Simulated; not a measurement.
`[Cl][In]([Br])[Br]` + CH₃OH → `C[O][In]([Cl])[Br]` + HBr at 600 K and 1 bar (ligand exchange at the In–Br bond).

Calculated with an electronic-structure code (gas phase, PBE0-D4/def2-TZVP geometries, no zero-point term in ΔE). CBS: MP2 limit from def2 TZ/QZ plus the TZ coupled-cluster correction, frozen cores. This one scheme is used for every species. Elements past krypton have def2 core potentials. For Br, In outer-core shells are correlated without core-valence functions, which leaves a few kJ/mol of doubt a bond. Scalar relativity is left out up to krypton. Each species was taken in one conformer, which may not be the lowest.

| species | CCSD(T)/CBS energy (Eh) | H − E (kJ/mol) | S (J/(mol·K)) |
| --- | --- | --- | --- |
| `[Cl][In]([Br])[Br]` | -5796.39121 | 50.6 | 429.2 |
| CH₃OH | -115.61712 | 163.6 | 277.3 |
| `C[O][In]([Cl])[Br]` | -3338.04885 | 172.9 | 496.7 |
| HBr | -2573.91920 | 33.5 | 219.1 |

H − E and S are ideal-gas, rigid-rotor, harmonic terms from PBE0-D4/def2-TZVP, for one conformer and one mirror image of each species. 1 Eh = 2625.50 kJ/mol, R = 8.31446 J/(mol·K).

Question: By hand: ΔE, ΔH, ΔS and ΔG.

Answer: ΔE = (-3338.04885) + (-2573.91920) − (-5796.39121) − (-115.61712) = 0.04028 Eh = 105.8 kJ/mol. Δ(H − E) = 172.9 + 33.5 − 50.6 − 163.6 = -7.8, so ΔH = 98.0 kJ/mol. ΔS = 496.7 + 219.1 − 429.2 − 277.3 = 9.3 J/(mol·K). ΔG = 98.0 − 600 × (9.3)/1000 = 92.4 kJ/mol.

Question: By hand: the equilibrium constant, and the temperature at which ΔG would vanish if ΔH and ΔS stayed fixed.

Answer: log₁₀ K = −ΔG/(RT ln 10) = -8.0. ΔG = 0 at ΔH/ΔS = 10538 K, far beyond where these terms or the molecules hold.

The number of gas molecules stays the same, so ΔS is small and ΔH decides. A doubt of 5 kJ/mol in ΔE shifts log₁₀ K by 0.4 here. Other conformers and mirror images would add mixing entropy, several J/(mol·K) or more a flexible species. Modes under 60 cm⁻¹, often nearly free rotors, make the harmonic entropy too high. These are equilibria of isolated gas molecules and say nothing of rates. Largest T1 diagnostic: 0.014 (customary marks: 0.02 for closed shells, 0.045 for open ones).

Wall times of runs on species here (2 to 8 atoms): PBE0-D4/def2-TZVP relaxation (4 runs), 2.5 to 32 s each on 2 to 4 threads, plus one NVIDIA H100 GPU for one of the runs; PBE0-D4/def2-TZVP vibrational analysis (4 runs), 3.5 s to 2.2 min each on 2 to 4 threads, plus one NVIDIA H100 GPU for one of the runs. They ran on AMD EPYC 7R13 or AMD EPYC 9R45 (where recorded). Some hosts and some GPUs were shared, and the program was a development build.
